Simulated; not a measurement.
CH7GeNSi can be A, `[GeH3][SiH]1CN1`, or B, `[NH2][GeH]1[CH2][SiH2]1`.

Computed with an electronic-structure code on PBE0-D4/def2-TZVP structures; ΔE is electronic, products minus reactants. CBS: MP2 limit from def2 TZ/QZ plus the TZ coupled-cluster correction, frozen cores. Functionals use def2-TZVPP. B3LYP here is the variant with VWN-RPA as its local correlation; programs differ in this. For Ge outer-core shells are correlated without core-valence functions, which leaves a few kJ/mol of doubt a bond. Scalar relativity is left out up to krypton. Each species was taken in one conformer, which may not be the lowest.

A:

```xyz
11

Ge   -1.4606    0.5026   -1.3375
Si   -0.2657   -0.1181    0.6065
C     1.4147   -0.8629    0.6015
N     1.3013    0.6061    0.7955
H    -2.5669   -0.5237   -1.6357
H    -0.4948    0.5585   -2.5293
H    -2.1194    1.8807   -1.1596
H    -1.0809   -0.3834    1.8209
H     1.9350   -1.1548   -0.3070
H     1.6926   -1.4629    1.4673
H     1.6448    0.9580    1.6774
```

B:

```xyz
11

N    -0.179    0.400    2.029
Ge    0.714    0.268    0.425
C    -0.117   -1.117   -0.749
Si   -0.502    0.571   -1.498
H    -0.225    1.344    2.385
H     0.196   -0.198    2.754
H     2.252    0.225    0.477
H    -0.949   -1.649   -0.293
H     0.547   -1.781   -1.296
H     0.171    0.904   -2.778
H    -1.909    1.034   -1.457
```

Q: Which is lower in electronic energy at CCSD(T)/CBS, and by how much? (Estimate.)

A: the program gave: B, by 33.3 kJ/mol.

Q: Give E(B) − E(A) in kJ/mol with r2SCAN-D4, HF/def2-TZVPP, B3LYP, ωB97M-V, CCSD/def2-TZVPP, PBE-D4, CCSD(T)/def2-TZVPP. (An estimate is asked.)

A: Computed: r2SCAN-D4 -24.6, HF/def2-TZVPP -23.3, B3LYP -20.6, ωB97M-V -25.3, CCSD/def2-TZVPP -29.9, PBE-D4 -21.9, CCSD(T)/def2-TZVPP -30.9. None reverses the order clearly.

Largest T1 diagnostic: 0.013.

From PBE to PBE0 (25 % exact exchange), in def2-TZVPP and without D4, E(B) − E(A) moves by −3.2 kJ/mol. In def2-TZVPP, CCSD(T) changes the Hartree–Fock value by −7.6 kJ/mol (the triples alone add −1.0 kJ/mol) and MP2 changes it by −12.5 kJ/mol.

Wall-clock times of runs on species here (11 atoms): PBE-D4/def2-TZVPP single point (2 runs), 1.4 to 2.8 s each; PBE0-D4/def2-TZVPP single point (2 runs), 1.9 to 3.6 s each; r2SCAN-D4/def2-TZVPP single point (2 runs), 2.4 to 5.5 s each; wB97M-V/def2-TZVPP single point (2 runs), 6.5 to 13 s each; PBE0-D4/def2-TZVP vibrational analysis, 81 s; CCSD(T)/def2-TZVPP single point (2 runs), 42 s to 3 min each. They ran on 4 threads of Arm Neoverse V1 or Intel Xeon 6975P-C. The hosts were shared with other jobs. The program was a development build.
